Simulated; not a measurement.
Reactions of C4H8F2, SMILES `CC(CF)CF`.

Program: an electronic-structure code. Geometries: PBE0-D4/def2-TZVP. ΔE: electronic, gas phase. CCSD(T)/CBS is the MP2 limit (def2-TZVPP, def2-QZVPP) plus CCSD(T) − MP2 in def2-TZVPP, frozen cores. This one scheme is used for every species. Triplets are unrestricted, without spin–orbit coupling. For Se outer-core shells are correlated without core-valence functions, which leaves a few kJ/mol of doubt a bond. Scalar relativity is left out up to krypton. Each species was taken in one conformer, which may not be the lowest. Close contacts that the SMILES don't draw, and that count in the energies: Al···F 2.01 Å in `FC[Se][AlH2]`.

(1) Order these by ΔE at CCSD(T)/CBS, lowest first. (Estimate.)
A. `CC(CF)CF` + H–F → `CC(F)CF` + `CF`
B. `CC(CF)CF` + H₂ → `CC(C)CF` + H–F
C. `CC(CF)CF` → `CC(F)CF` + `[CH2]` (triplet)
D. `CC(CF)CF` + `[AlH2][SeH]` → `FC[Se][AlH2]` + `CCCF`
E. `CC(CF)CF` → `C[C@@H](F)[C@@H](C)F`
F. `CC(CF)CF` → `CCCF` + `[CH]F`

Largest T1 diagnostic: 0.018, for `[CH]F`.

## Answers

(1) B (-1.06 eV), E (-0.22 eV), D (+0.22 eV), A (+0.57 eV), F (+3.93 eV), C (+4.49 eV).

Wall-clock times of runs on species here (2 to 14 atoms): PBE0-D4/def2-TZVPP single point (12 runs), 0.05 to 4.1 s each; PBE0-D4/def2-TZVP vibrational analysis (11 runs), 0.15 s to 4.5 min each. They ran on 2 to 4 threads of various AMD EPYC, Arm Neoverse and Intel Xeon processors (where recorded). Some hosts were shared with other jobs. The program was a development build.
